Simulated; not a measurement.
# Worked example: C3H7Br + C2H3F2I → C3H7I + C2H3BrF2

Gas-phase species: C3H7Br (2-bromopropane) `CC(C)Br`, singlet; C2H3F2I `FCC(F)I`, singlet; C3H7I `CC(C)I`, singlet; C2H3BrF2 `FCC(F)Br`, singlet. The partners trade Br for I; both sit on C, so the bond types are kept.

Shapes, held fixed at every level: PBE0-D4/def2-TZVP. Flexible molecules stand in one conformer, not always the lowest. Programs: an electronic-structure code. Electronic energies: no zero-point or thermal term.

At CCSD(T)/def2-TZVPP; 1 Eh = 2625.50 kJ/mol:

| species | energy (Eh) |
| --- | --- |
| C3H7Br | -2691.029986 |
| C2H3F2I | -574.479419 |
| C3H7I | -415.460775 |
| C2H3BrF2 | -2850.047770 |

Q: Work out ΔE of the reaction at this level.

A: 
1. Products less reactants: (-415.460775) + (-2850.047770) − [(-2691.029986) + (-574.479419)] = 0.000860 Eh = +2.3 kJ/mol.

Other levels give +2.1 (HF/def2-TZVPP) to +4.3 kJ/mol (B3LYP-D4/def2-TZVPP). No measured value is set beside it here. For atoms past krypton def2 sets carry core potentials with scalar relativity. Relativity is left out for Br. Outer-core shells of Br, I are correlated, in sets that cover them unevenly. That is about zero within the method's error.

Time and hardware: 23 timed runs behind this (inputs of 8 to 11 atoms) needed 3 s to 3.1 min of wall time each (median 6.5 s), on 4 threads of various AMD EPYC and Arm Neoverse processors. The hosts were shared, and the program was a development build.
